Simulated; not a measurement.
Reactions of `O=COC[SiH2]S`.

Program: an electronic-structure code. Geometries: PBE0-D4/def2-TZVP. ΔE: electronic, gas phase. CCSD(T)/CBS adds triple-zeta CCSD(T) − MP2 to the extrapolated MP2 energy (def2 sets, frozen cores). This one scheme is used for every species. For Se outer-core shells are correlated without core-valence functions, which leaves a few kJ/mol of doubt a bond. Scalar relativity is left out up to krypton. Each species was taken in one conformer, which may not be the lowest.

**Question.** Order these by ΔE at CCSD(T)/CBS, lowest first. (An estimate is asked.)
A. `O=COC[SiH2]S` + H₂O → `OC[SiH2]S` + `O=CO`
B. `O=COC[SiH2]S` + `C#C[SiH3]` → `C#C[SiH2]C=O` + `OC[SiH2]S`
C. `O=COC[SiH2]S` + H₂ → `COC=O` + `[SiH3]S`
D. `O=COC[SiH2]S` + NH₃ → `N[SiH2]S` + `COC=O`
E. `O=COC[SiH2]S` → `C=C[Si](O)(O)S`
F. `O=COC[SiH2]S` + `[AlH3]` → `[AlH2][SiH2]S` + `COC=O`
G. `O=COC[SiH2]S` + `C[SeH]` → `C[Se][SiH2]S` + `COC=O`
H. `O=COC[SiH2]S` → `COC=O` + `[SiH]S`

**Answer.** E (-3.15 eV), G (-0.95 eV), D (-0.73 eV), C (-0.38 eV), F (-0.25 eV), A (+0.12 eV), B (+0.65 eV), H (+1.49 eV).

Largest T1 diagnostic: 0.016, for `[SiH]S`.

Wall times of runs on species here: PBE0-D4/def2-TZVP vibrational analysis (14 runs), 0.15 s to 3.2 min each. They ran on 2 to 4 threads of various AMD EPYC and Arm Neoverse processors (where recorded). Some shared hosts; development build.
